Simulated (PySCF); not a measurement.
# A survey of 29Si NMR shifts

Method: σ from GIAO-PBE0/pcSseg-1, geometry: GFN2-xTB, in PySCF 2.14.0 with density-fitted response routines (averaged over atoms made equivalent by symmetry, fast rotation or ring inversion, non-relativistic, single conformer, isolated molecule).

Shieldings were converted by a linear fit to measured shifts: 29Si: δ = 279.94 − 0.822σ (rms 8.9 ppm, 72 shifts, 25.8 ppm with the 6 outliers that the fit left out vs TMS, solution or neat liquid). A few per cent of atoms miss by over 2 rms, more outside the fitted compound classes.

Q: Give the 29Si shifts of `C#C[Si@@H](OCC)O[SiH2]Cl`, `O=C1CC[Si@@](Cl)(O[SiH3])C1`, `O[SiH2]OCC[SiH3]`, `C=C[Si@]1(Cl)OCC[SiH2]O1`, `[SiH3]OCOC1=C([SiH2]Cl)C1`, `[SiH3]COCO[SiH3]`, `COC[SiH2][SiH2]O`.

A: 
```
                                                         compound                                              environment  δ (ppm)
    [CH:1]#[C:2][Si@@H:3]([O:4][CH2:5][CH3:6])[O:7][SiH2:8][Cl:9]                        Si8: silicon bonded to Cl, O, 2 H    -30.5
    [CH:1]#[C:2][Si@@H:3]([O:4][CH2:5][CH3:6])[O:7][SiH2:8][Cl:9]                         Si3: silicon bonded to C, 2 O, H    -60.9
[O:1]=[C:2]1[CH2:3][CH2:4][Si@@:5]([Cl:6])([O:7][SiH3:8])[CH2:9]1  Si5: silicon bonded to 2 C, Cl, O, in a 5-membered ring     -2.8
[O:1]=[C:2]1[CH2:3][CH2:4][Si@@:5]([Cl:6])([O:7][SiH3:8])[CH2:9]1                            Si8: silicon bonded to O, 3 H    -39.5
                        [OH:1][SiH2:2][O:3][CH2:4][CH2:5][SiH3:6]                          Si2: silicon bonded to 2 O, 2 H    -33.3
                        [OH:1][SiH2:2][O:3][CH2:4][CH2:5][SiH3:6]                            Si6: silicon bonded to C, 3 H    -71.2
  [CH2:1]=[CH:2][Si@:3]1([Cl:4])[O:5][CH2:6][CH2:7][SiH2:8][O:9]1   Si8: silicon bonded to C, O, 2 H, in a 6-membered ring    -22.2
  [CH2:1]=[CH:2][Si@:3]1([Cl:4])[O:5][CH2:6][CH2:7][SiH2:8][O:9]1  Si3: silicon bonded to C, Cl, 2 O, in a 6-membered ring    -40.1
    [SiH3:1][O:2][CH2:3][O:4][C:5]1=[C:6]([SiH2:7][Cl:8])[CH2:9]1                        Si7: silicon bonded to C, Cl, 2 H    -39.2
    [SiH3:1][O:2][CH2:3][O:4][C:5]1=[C:6]([SiH2:7][Cl:8])[CH2:9]1                            Si1: silicon bonded to O, 3 H    -39.5
                         [SiH3:1][CH2:2][O:3][CH2:4][O:5][SiH3:6]                            Si6: silicon bonded to O, 3 H    -42.4
                         [SiH3:1][CH2:2][O:3][CH2:4][O:5][SiH3:6]                            Si1: silicon bonded to C, 3 H    -67.5
                        [CH3:1][O:2][CH2:3][SiH2:4][SiH2:5][OH:6]                        Si5: silicon bonded to O, Si, 2 H    -30.5
                        [CH3:1][O:2][CH2:3][SiH2:4][SiH2:5][OH:6]                        Si4: silicon bonded to C, Si, 2 H    -79.4
```

Cost: 7 timed runs behind this (PBE0/pcSseg-1 NMR shielding; inputs of 16 to 18 atoms) took 24 to 78 s of wall time each (median 53 s), on one thread of various Arm Neoverse processors. The hosts were shared with other jobs, which can slow a run.
